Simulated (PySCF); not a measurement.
This script is equivalent to a calculation on Ac⁸⁴⁺ (actinium, charge +84).

```python
from pyscf import gto, scf, dft, mp, cc
mol = gto.M(atom="Ac 0 0 0", charge=84, spin=1, symmetry="D2h",
            basis=gto.etbs([(0, 18, 70, 2.2), (1, 13, 91, 2.2), (2, 5, 330, 2.4), (3, 5, 500, 2.4), (4, 4, 750, 2.4)]),
            nucmod="G")
mf = scf.UHF(mol).sfx2c1e()
mf.irrep_nelec = {'Ag': (2, 2), 'B2u': (1, 0)}
mf.kernel()
```

Problem. What total energy does it give?

Solution. -12111.46162 hartree (calculated).

Problem. Which occupied shell lies highest, and where?

Solution. 2p α, at -26709.2 eV.

Problem. What is ⟨S²⟩, and what would a pure spin state give?

Solution. 0.750, against 0.75.

Spin-orbit coupling, absent here, splits the open shell strongly.
